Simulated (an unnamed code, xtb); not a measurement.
Molecule: C₃, charge 0, multiplicity 1. SMILES: [C]=C=[C]

Atoms: C1, C2, C3. Bonds: C1-C2, C2-C3.

Optimised bond lengths (Å) and angles (degrees) at several levels: GFN-FF with xtb; GFN1-xTB with xtb; HF/def2-TZVP with the unnamed code; SVWN5/def2-TZVP with the unnamed code; r2SCAN/def2-TZVP with the unnamed code; B3LYP-D3(BJ)/def2-TZVP with the unnamed code; wB97X-V/def2-TZVP with the unnamed code. The B3LYP-D3(BJ) optimisation started from a slightly bent geometry and ended linear. The other levels started from that linear (D∞h) structure, so their 180.0° angle is held by symmetry.

```json
[
 {"coordinate": "C1-C2", "GFN-FF": "1.227", "GFN1-xTB": "1.281", "HF/def2-TZVP": "1.271", "SVWN5/def2-TZVP": "1.292", "r2SCAN/def2-TZVP": "[?]", "B3LYP-D3(BJ)/def2-TZVP": "1.287", "wB97X-V/def2-TZVP": "1.285"},
 {"coordinate": "C1-C2-C3", "GFN-FF": "180.0", "GFN1-xTB": "180.0", "HF/def2-TZVP": "180.0", "SVWN5/def2-TZVP": "180.0", "r2SCAN/def2-TZVP": "180.0", "B3LYP-D3(BJ)/def2-TZVP": "180.0", "wB97X-V/def2-TZVP": "180.0"}
]
```

**Question.** Complete the blank.

**Answer.** 
- C1-C2, r2SCAN/def2-TZVP: 1.293
